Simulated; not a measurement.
Reactions of `CBF`.

Program: an electronic-structure code. Geometries: PBE0-D4/def2-TZVP. ΔE: electronic, gas phase. CCSD(T)/CBS is the MP2 limit (def2-TZVPP, def2-QZVPP) plus CCSD(T) − MP2 in def2-TZVPP, frozen cores. Small cases extrapolate CCSD(T) itself. DFT in def2-TZVPP. No spin–orbit coupling; open shells (•) take unrestricted orbitals. Spin–orbit coupling would lower the free atoms: a little for B, C, F. def2 core potentials past Kr. For Ge, In outer-core shells are correlated without core-valence functions, so the limit isn't a true one: a few kJ/mol of doubt a bond, and 10 to 20 or more in all where bonds break to atoms. Scalar relativity is left out up to krypton. One conformer a species, not always the lowest.

```json
{"reaction": "`CBF` + `CC(N)S` → `CSC(C)N` + `BF`", "CCSD(T)/CBS(def2) (kJ/mol)": "49"}
{"reaction": "`CBF` + `[OH][InH2]` → `FB[O][InH2]` + CH₄", "CCSD(T)/CBS(def2) (kJ/mol)": "?"}
{"reaction": "`CBF` + `[NH2][GeH2][OH]` → `[NH2][GeH2][O]BF` + CH₄", "CCSD(T)/CBS(def2) (kJ/mol)": "-159"}
{"reaction": "`CBF` → `BF` + `[CH2]` (triplet)", "CCSD(T)/CBS(def2) (kJ/mol)": "492"}
{"reaction": "`CBF` → B• + C• + F• + 4 H•", "CCSD(T)/CBS(def2) (kJ/mol)": "2723"}
{"reaction": "`CBF` + `FCS` → `CBSCF` + H–F", "CCSD(T)/CBS(def2) (kJ/mol)": "49"}
{"reaction": "`CBF` + `CNC` → `CN(C)BF` + CH₄", "CCSD(T)/CBS(def2) (kJ/mol)": "-142"}
{"reaction": "`CBF` + `CNB[SiH3]` → `CN(C)B[SiH3]` + `BF`", "CCSD(T)/CBS(def2) (kJ/mol)": "?"}
{"reaction": "`CBF` + `[SH][GeH3]` → `CB[S][GeH3]` + H–F", "CCSD(T)/CBS(def2) (kJ/mol)": "?"}
{"reaction": "`CBF` + NH₃ → `NBF` + CH₄", "CCSD(T)/CBS(def2) (kJ/mol)": "-127"}
```

(1) Fill in the missing values. (Best estimate.)

Largest T1 diagnostic: 0.017, for `[OH][InH2]`.

Extrapolated directly: `CBF` → `BF` + `[CH2]` (triplet); `CBF` → B• + C• + F• + 4 H•; `CBF` + NH₃ → `NBF` + CH₄.

## Answers

(1) The program gave: `CBF` + `[OH][InH2]` → `FB[O][InH2]` + CH₄: -168.4 kJ/mol; `CBF` + `CNB[SiH3]` → `CN(C)B[SiH3]` + `BF`: +81.5 kJ/mol; `CBF` + `[SH][GeH3]` → `CB[S][GeH3]` + H–F: +50.6 kJ/mol.

Wall-clock times of runs on species here (2 to 15 atoms): PBE0-D4/def2-TZVPP single point (21 runs), 0.15 to 5 s each; PBE0-D4/def2-TZVP relaxation (21 runs), 0.76 to 68 s each; MP2/def2-QZVPP single point (13 runs), 7 to 46 s each; PBE0-D4/def2-TZVP vibrational analysis (17 runs), 1.2 s to 3.5 min each. They ran on 2 to 4 threads of various AMD EPYC, Arm Neoverse and Intel Xeon processors (where recorded). Some hosts were shared with other jobs. The program was a development build.
